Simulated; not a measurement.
Results of a calculation; reference values are marked as such.
Species: the dubnium ion Db+. Configuration: [Rn] 5f14 6d2.5 7s0.5 7p1 (fractional occupations, a model configuration).

Code: a radial shooting solver on a logarithmic mesh with Libxc functionals. Model: Dirac Kohn-Sham, PBE, spin-unpolarised, spherical densities, finite nucleus; open shells fill j = l - 1/2 first; Fermi nuclear charge, rms radius 5.96 fm (estimated from 0.836 A^(1/3) + 0.57 fm).

Energy parts (hartree):
part                        energy
total                  -39718.7786
kinetic                 53122.0785
electron-nucleus      -106668.9076
Hartree                 14444.9839
exchange-correlation     -616.9333

Orbitals (lengths in bohr, moments of r in powers of bohr):
orbital  occ.  eigenvalue (hartree)   <1/r>
1s1/2       2             -5919.711   159.1
2s1/2       2             -1166.571   41.68
2p1/2       2             -1132.743   41.91
2p3/2       4             -854.4970   26.61
3s1/2       2             -306.7028   14.85
3p1/2       2             -290.5862   14.82
3p3/2       4             -224.3141   10.75
3d3/2       4             -199.0459   10.65
3d5/2       6             -186.8483   9.961
4s1/2       2             -84.29101   6.357
4p1/2       2             -76.61033   6.262
4p3/2       4             -58.23156   4.873
4d3/2       4             -46.19133   4.703
4d5/2       6             -43.03434   4.459
4f5/2       6             -27.17819   4.233
4f7/2       8             -26.27666   4.142
5s1/2       2             -20.41588   2.910
5p1/2       2             -17.12898   2.802
5p3/2       4             -12.16335   2.263
5d3/2       4              -7.36509   2.048
5d5/2       6              -6.64151   1.948
6s1/2       2              -3.36715   1.228
6p1/2       2              -2.32319   1.106
6p3/2       4              -1.49059  0.8721
5f5/2       6              -1.22807   1.485
5f7/2       8              -1.10564   1.441
7s1/2     0.5              -0.49619  0.4323
6d3/2     2.5              -0.42350  0.5798
6d5/2       0              -0.37500  0.5369
7p1/2       1              -0.31064  0.3487
7p3/2       0              -0.23686  0.2855

The highest occupied level is 7p1/2 at -8.453 eV. The configuration is held as typed, so some empty levels lie below it. Summed over all electrons, <r^2> = 74.81 bohr^2, which gives a Langevin (diamagnetic) susceptibility term of -59.2 x 10^-6 cm^3/mol. The electron density at the nucleus is 1.878e+07 e/bohr^3.

The run behind this took 0.24 s (wall time) on one thread (processor not recorded).
